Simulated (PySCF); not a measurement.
**Computed structure and properties of [LrH4]−**

System: [LrH4]− (singlet); start: template (Td). Method: PySCF 2.14.0, RKS PBE0, Lr Stuttgart RSC 1997 with ECP60, H def2-SVP; non-relativistic Hamiltonian with scalar-relativistic core potentials where named; density fitting; no spin-orbit coupling.

Input of the relaxation:

```python
mol = gto.M(atom='''
Lr    -0.00000     0.00000     0.00000
H      1.24360     1.24360     1.24360
H     -1.24360    -1.24360     1.24360
H      1.24360    -1.24360    -1.24360
H     -1.24360     1.24360    -1.24360''',
    basis={'Lr': 'Stuttgart RSC 1997', 'H': 'def2-SVP'},
    ecp={'Lr': 'Stuttgart RSC 1997'},
    charge=-1, spin=0)
mf = dft.RKS(mol, xc='PBE0')
mf.grids.atom_grid = (50, 194)  # f atoms: unpruned, at least (60, 302)
mf = mf.density_fit()  # fitting sets: Lr AutoAux, H def2-universal-JKFIT
mf.conv_tol = 1e-08; mf.max_cycle = 55
mf.kernel(dm0)  # dm0: converged density of the start geometry
# quasi-Newton relaxation in Cartesian coordinates to a largest gradient under 0.00045 Eh/bohr, steps kept in the point group
```

Run from Python with OMP_NUM_THREADS=2; the lines above give its settings. Where DIIS fails, smearing, a level shift and second-order steps follow.
It took 17 s on 2 threads of Arm Neoverse V1 (shared host), from the converged density of the start.

Course of the relaxation:

```json
{"step": "0", "energy above end (eV)": "0.1987", "largest force component within the symmetry (eV/Å)": "0.431"}
{"step": "1", "energy above end (eV)": "0.0582", "largest force component within the symmetry (eV/Å)": "0.247"}
{"step": "2", "energy above end (eV)": "0.0009", "largest force component within the symmetry (eV/Å)": "0.033"}
{"step": "3", "energy above end (eV)": "0.0000", "largest force component within the symmetry (eV/Å)": "0.003"}
```

Relaxed geometry (Td):

```xyz
5

Lr    0.0000    0.0000    0.0000
H     1.1719    1.1719    1.1719
H    -1.1719   -1.1719    1.1719
H     1.1719   -1.1719   -1.1719
H    -1.1719    1.1719   -1.1719
```

```
   contact      Å
Lr1–H2 (H)  2.030
Lr1–H3 (H)  2.030
Lr1–H4 (H)  2.030
Lr1–H5 (H)  2.030
```

On the finer grid (75, 302):

```
HOMO                                                          : -2.02 eV
LUMO                                                          : 2.85 eV
Dipole about the centre of mass                               : 0.00 D
Set of Mulliken populations of Lr1 outside the core potential : s 4.91, p 12.85, d 11.20, f 14.02
D3(BJ) dispersion energy (not in the energies)                : -0.051 eV
```

```
atom  Mulliken (e)  Löwdin (e)  spin (e)
 Lr1          0.02       -0.23      0.00
  H2         -0.25       -0.19      0.00
  H3         -0.25       -0.19      0.00
  H4         -0.25       -0.19      0.00
  H5         -0.25       -0.19      0.00
```

On the grid (50, 194), as all that follows. Harmonic modes: a minimum; lowest 486 cm⁻¹ (negative: unstable), highest 1392 cm⁻¹, zero-point energy 0.483 eV.

Taking off one H (charge -1, singlet; the rest: singlet) in vacuum, both parts rigid, costs 4.74 eV; the small basis without counterpoise inflates it.

Rigid scan of H along the line from its metal:

distance to H2 (Å), energy (eV) and a bar:
```
     1.73      0.409 ######
     1.83      0.160 ###
     1.93      0.035 #
     2.03      0.000 
     2.13      0.029 
     2.23      0.102 ##
     2.43      0.330 #####
     2.73      0.754 ############
     3.13      1.311 #####################
     3.63      1.892 ##############################
```

One start shape was tried, so this needn't be the lowest isomer.

No other spin state of this charge was computed.
